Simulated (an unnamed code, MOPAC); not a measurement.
Members of the series B-XY, Y = hydroxy; each row names its spin state. Gas-phase values, no solvent. One relaxed conformer stands for each flexible species; it need not be the lowest. Strings in code marks are SMILES.

Quantity: adiabatic spin-state energy, in kJ/mol. Semi-empirical values (MOPAC) are differences of heats of formation. Levels without diffuse functions put anions too high.

Level 1: B3LYP/aug-cc-pVTZ // B3LYP-D3(BJ)/def2-TZVPD (unnamed code)
Level 2: PBE/aug-cc-pVTZ // B3LYP-D3(BJ)/def2-TZVPD (unnamed code)
Level 3: r2SCAN0/aug-cc-pVTZ // B3LYP-D3(BJ)/def2-TZVPD (unnamed code)
Level 4: PM7 // B3LYP-D3(BJ)/def2-TZVPD (MOPAC)

```tsv
species	level 1	level 2	level 3	level 4
`O[B-]O`: multiplicity 3 minus multiplicity 1	87.3	85.6	56.7	70.5
`[C-]#[N+][B-]O`: multiplicity 3 minus multiplicity 1	95.0	79.1	61.2	-21.33
`O=C[B-]O`: multiplicity 3 minus multiplicity 1	11.43	6.88	-23.10	66.4
`O[B-][AlH2]`: multiplicity 3 minus multiplicity 1	33.38	27.98	6.69	36.54
`N[B-]O`: multiplicity 3 minus multiplicity 1	61.6	60.5	30.38	77.1
`C=C[B-]O`: multiplicity 3 minus multiplicity 1	39.65	33.43	4.79	35.96
`[BH-]O`: multiplicity 3 minus multiplicity 1	50.3	44.1	28.04	84.4
`B[B-]O`: multiplicity 3 minus multiplicity 1	70.1	63.2	46.1	170.3
`O[B-][SiH3]`: multiplicity 3 minus multiplicity 1	54.8	43.9	20.24	27.00
`N#C[B-]O`: multiplicity 3 minus multiplicity 1	49.1	36.04	13.58	6.04
`O[B-]S`: multiplicity 3 minus multiplicity 1	116.6	97.1	90.7	25.54
`C#C[B-]O`: multiplicity 3 minus multiplicity 1	36.50	26.85	3.24	35.58
```
